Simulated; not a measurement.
`C=[CH][GeH2][SiH3]` + `F/C=C\S` → `[SiH3][GeH2][SH]` + `C=C/C=C\F`  (formal exchange of groups at a Ge–C bond)

Program: an electronic-structure code. Geometries: PBE0-D4/def2-TZVP. ΔE: electronic, gas phase. CCSD(T)/CBS adds triple-zeta CCSD(T) − MP2 to the extrapolated MP2 energy (def2 sets, frozen cores). Double bonds are as drawn, so ΔE can hold a change between cis and trans. DFT in def2-TZVPP. B3LYP here is the variant with VWN-RPA as its local correlation; programs differ in this. For Ge outer-core shells are correlated without core-valence functions, which leaves a few kJ/mol of doubt a bond. Scalar relativity is left out up to krypton. Each species was taken in one conformer, which may not be the lowest.

```csv
level,ΔE (kJ/mol),difference from CCSD(T)/CBS
PBE-D4,-94.6,-3.3
r2SCAN-D4,-98.5,-7.2
PBE0-D4,-97.8,-6.5
B3LYP-D4,-97.2,-5.9
ωB97X-V,-92.1,-0.8
ωB97M-V,-92.6,-1.3
B2PLYP,-96.1,-4.8
PBE,-95.5,-4.2
r2SCAN,-98.7,-7.4
PBE0,-98.5,-7.2
B3LYP,-98.6,-7.3
HF/def2-TZVPP,-106.4,-15.1
MP2/def2-TZVPP,-92.7,-1.4
SCS-MP2/def2-TZVPP,-92.2,-0.9
CCSD/def2-TZVPP,-92.9,-1.6
CCSD(T)/def2-TZVPP,-91.6,-0.3
HF/def2-QZVPP,-106.7,-15.4
MP2/def2-QZVPP,-92.7,-1.4
SCS-MP2/def2-QZVPP,-92.3,-1.0
HF/CBS(def2),-106.7,-15.4
MP2/CBS(def2),-92.5,-1.2
CCSD/CBS(def2),-92.6,-1.3
CCSD(T)/CBS,-91.3,0
```

Largest T1 diagnostic among the species: 0.013.

In def2-TZVPP, CCSD(T) changes the Hartree–Fock value by +14.8 kJ/mol (the triples alone add +1.3 kJ/mol) and MP2 changes it by +13.7 kJ/mol. From PBE to PBE0 (25 % exact exchange), in def2-TZVPP and without D4, ΔE moves by −3.0 kJ/mol.

CCSD(T)/CBS has its own doubt, a few kJ/mol and more with outer-core shells, so smaller differences from it don't rank the levels.

Wall-clock times of runs on species here (7 to 12 atoms): PBE-D4/def2-TZVPP single point (4 runs), 1.8 to 3.6 s each on 2 to 4 threads; B3LYP-D4/def2-TZVPP single point (4 runs), 2.5 to 7 s each on 2 to 4 threads; PBE0-D4/def2-TZVP relaxation (4 runs), 15 to 77 s each on 2 to 4 threads; PBE0-D4/def2-TZVP vibrational analysis (2 runs), 62 s to 2.8 min each on 2 threads. They ran on Arm Neoverse V2 or Intel Xeon Platinum 8259CL (where recorded). Some hosts were shared with other jobs. The program was a development build.
